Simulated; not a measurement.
Geometry (Å), basis def2-TZVPPD:
```xyz
1

Be     0.00000     0.00000     0.00000
```

Output of a run of the program:

```
Functional definition: HF
integrals: 0.00 GiB planned
51 factors; integrals over basis functions are off by at most 3.4e0 eV
58 factors; integrals over basis functions are off by at most 1.5e0 eV
mean field: 0.04 GiB planned
mean field evaluation 1: about -394.2640 eV, gradient 3.6e0 eV
mean field evaluation 2: about -394.7420 eV, gradient 1.9e0 eV
mean field evaluation 4: about -394.9023 eV, gradient 2.9e-1 eV
mean field evaluation 8: about -394.2640 eV, gradient 3.6e0 eV
mean field evaluation 16: about -394.9049 eV, gradient 5.8e-6 eV
mean field -394.90487669 eV, -14.5124865421 hartree, gradient 1.1e-6 eV, S^2 2.000007; 3 other end points of the search recorded, 0 dependent functions left out
1 core orbitals not correlated
reference -394.90487669 eV, -14.5124865421 hartree; 2, 0 occupied and 19, 21 virtual orbitals, 58 factors
second order -0.06107708 eV of doubles, -0.00000000 eV of singles
Total energy: -394.96595377 eV, -14.5147310835 hartree
```

### Question
Write an input that produces this run.

### Answer
The run is on the lowest triplet of Be (1s² 2s¹ 2p¹, S² ≈ 2), an excited state; the atom's ground state is the 1s² 2s² singlet. The input is not unique; one that fits is 
```yaml
crystal:
  periodic: [false, false, false]
  atoms:
    - {symbol: Be, position_ang: [0.00000000, 0.00000000, 0.00000000]}
basis:
  gaussian:
    orbitals: def2-TZVPPD.json
    fitting: {mean_field: def2-universal-jkfit, correlation: def2-TZVPPD-RIFIT.json}
magnetization: {spin_polarized: true, initial_magnetization: 2}
correlation: {method: mp2, electrons: outside_noble_gas}
scf: {lower_state_search: full}
``` A basis named .json is the Basis Set Exchange file of that set.

Keys are those of the program.
